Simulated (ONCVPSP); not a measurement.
Am (Z = 95), ONCV: configuration errors across variants

americium (Am), optimised norm-conserving Vanderbilt (ONCV), made with ONCVPSP 4.0.1 (PBE, fully relativistic). Core [Xe] 4f14, reference 5d10 5f6 6s2 6p6 6d1 7s2. Waves: 6s+7s: rc 2.65 bohr, ncon 3, nbas 7, qcut 4.2 1/bohr, 2 projectors; 6p: rc 2.60 bohr, ncon 3, nbas 6, qcut 6.2 1/bohr, 1 projector; 5d+6d: rc 1.15 bohr, ncon 4, nbas 8, qcut 12.9 1/bohr, 2 projectors; 5f: rc 1.05 bohr, ncon 4, nbas 7, qcut 11.9 1/bohr, 1 projector. Local part: polynomial inside 1.05 bohr (lpopt 5, dvloc0 4 Ha). Core correction: none.

Open shells are filled in proportion to 2j + 1.

All-electron excitation energies from the reference (eV): (1) 5d10 5f7 6s2 6p6 6d0 7s2 -2.442; (2) 5d10 5f7 6s2 6p6 6d0 7s1 3.973; (3) 5d10 5f7 6s2 6p6 6d0 7s0 15.860; (4) 5d10 5f7 6s2 6p6 6d0 7s1.5 0.122.

A true bound ghost makes a file unfit for plane-wave use even where its test errors are small: the radial tests pick states by their node count and pass the ghost by.

Errors AE − PS in meV (a dash: test not solved or not reliable):

| change | (1) | (2) | (3) | (4) | bound ghosts | GHOST(+) flags above zero |
| --- | --- | --- | --- | --- | --- | --- |
| base | +10 | +24 | +44 | +17 | s, p3/2, p1/2 | none |
| f: qcut 7.4 | +11 | +24 | +44 | +17 | s, p3/2, p1/2 | none |
| f: qcut 9 | +11 | +24 | +44 | +17 | s, p3/2, p1/2 | none |
| f: qcut 11.3 | +10 | +24 | +44 | +17 | s, p3/2, p1/2 | none |
| f: qcut 12.8 | +10 | +24 | +44 | +17 | s, p3/2, p1/2 | none |
| f: qcut 14.2 | +10 | +24 | +44 | +17 | s, p3/2, p1/2 | none |
| f: qcut 17.6 | +10 | +23 | +44 | +16 | s, p3/2, p1/2 | none |

**Question.** Give the same row for: f: qcut 16.2.

**Answer.** +10, +23, +44, +16; bound ghosts: s, p3/2, p1/2; GHOST(+) flags above zero: none.

Cost: 8 timed runs behind this took 7.9 to 8.3 s of wall time each (median 8.1 s), on one thread (processor not recorded).
